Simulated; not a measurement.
Species: the uranium ion U+. Configuration: [Xe] 4f14 5d10 5f3 6s1.75 6p6 7s2 6f0.25 (fractional occupations, a model configuration).

Method: Dirac Kohn-Sham, PW91, spin-unpolarised, spherical densities, point nucleus; open shells are shared between the two j in proportion to 2j + 1; computed with a radial shooting solver on a logarithmic mesh with Libxc functionals.

Energy parts (Ry):
| part | energy |
|---|---|
| total | -56168.9247 |
| kinetic | 68939.2605 |
| electron-nucleus | -145029.9313 |
| Hartree | 20883.0574 |
| exchange-correlation | -961.3113 |

Orbitals (lengths in bohr, moments of r in powers of bohr; r(90%) holds 90 % of the orbital's charge):
| orbital | occ. | eigenvalue (Ry) | <r> | <r^4> | r(90%) | small-component weight |
|---|---|---|---|---|---|---|
| 1s1/2 | 2 | -8515.061 | 0.01364 | 1.953e-07 | 0.0253 | 1.28e-01 |
| 2s1/2 | 2 | -1590.783 | 0.05648 | 0.00002652 | 0.0894 | 3.01e-02 |
| 2p1/2 | 2 | -1533.590 | 0.04576 | 0.00001519 | 0.0775 | 3.02e-02 |
| 2p3/2 | 4 | -1252.036 | 0.05599 | 0.00002871 | 0.0910 | 2.55e-02 |
| 3s1/2 | 2 | -402.0588 | 0.1471 | 0.0009440 | 0.217 | 1.03e-02 |
| 3p1/2 | 2 | -376.1503 | 0.1382 | 0.0008016 | 0.209 | 1.03e-02 |
| 3p3/2 | 4 | -311.2745 | 0.1566 | 0.001275 | 0.235 | 8.89e-03 |
| 3d3/2 | 4 | -270.4071 | 0.1351 | 0.0008070 | 0.210 | 8.79e-03 |
| 3d5/2 | 6 | -257.2538 | 0.1405 | 0.0009216 | 0.217 | 8.44e-03 |
| 4s1/2 | 2 | -102.9638 | 0.3199 | 0.01918 | 0.458 | 3.74e-03 |
| 4p1/2 | 2 | -91.30791 | 0.3183 | 0.01956 | 0.462 | 3.64e-03 |
| 4p3/2 | 4 | -74.39389 | 0.3548 | 0.02984 | 0.513 | 3.11e-03 |
| 4d3/2 | 4 | -55.87828 | 0.3516 | 0.03136 | 0.521 | 2.90e-03 |
| 4d5/2 | 6 | -52.76997 | 0.3626 | 0.03525 | 0.536 | 2.77e-03 |
| 4f5/2 | 6 | -28.44112 | 0.3521 | 0.03776 | 0.546 | 2.43e-03 |
| 4f7/2 | 8 | -27.63149 | 0.3575 | 0.03997 | 0.554 | 2.38e-03 |
| 5s1/2 | 2 | -23.41758 | 0.6675 | 0.3482 | 0.942 | 1.20e-03 |
| 5p1/2 | 2 | -18.90098 | 0.6948 | 0.4198 | 0.989 | 1.11e-03 |
| 5p3/2 | 4 | -14.90065 | 0.7740 | 0.6465 | 1.10 | 9.24e-04 |
| 5d3/2 | 4 | -8.30750 | 0.8679 | 1.107 | 1.26 | 7.32e-04 |
| 5d5/2 | 6 | -7.71472 | 0.8960 | 1.260 | 1.31 | 6.92e-04 |
| 5f5/2 | 1.28571 | -0.96539 | 1.417 | 13.13 | 2.29 | 3.06e-04 |
| 5f7/2 | 1.71429 | -0.90151 | 1.456 | 14.97 | 2.36 | 2.92e-04 |
| 6s1/2 | 1.75 | -4.20106 | 1.467 | 8.254 | 2.08 | 2.95e-04 |
| 6p1/2 | 2 | -2.88791 | 1.636 | 13.29 | 2.35 | 2.36e-04 |
| 6p3/2 | 4 | -2.21716 | 1.862 | 22.53 | 2.68 | 1.83e-04 |
| 6f5/2 | 0.107143 | -0.13333 | 9.765 | 19030 | 14.8 | 5.49e-06 |
| 6f7/2 | 0.142857 | -0.13275 | 9.839 | 19490 | 14.9 | 5.55e-06 |
| 7s1/2 | 2 | -0.80567 | 3.597 | 302.6 | 5.13 | 5.05e-05 |

The highest occupied level is 6f7/2 at -1.806 eV. Summed over all electrons, <r^2> = 108.5 bohr^2, which gives a Langevin (diamagnetic) susceptibility term of -86 x 10^-6 cm^3/mol.

Timing: the run behind this took 0.29 s of wall time on one thread (processor not recorded).
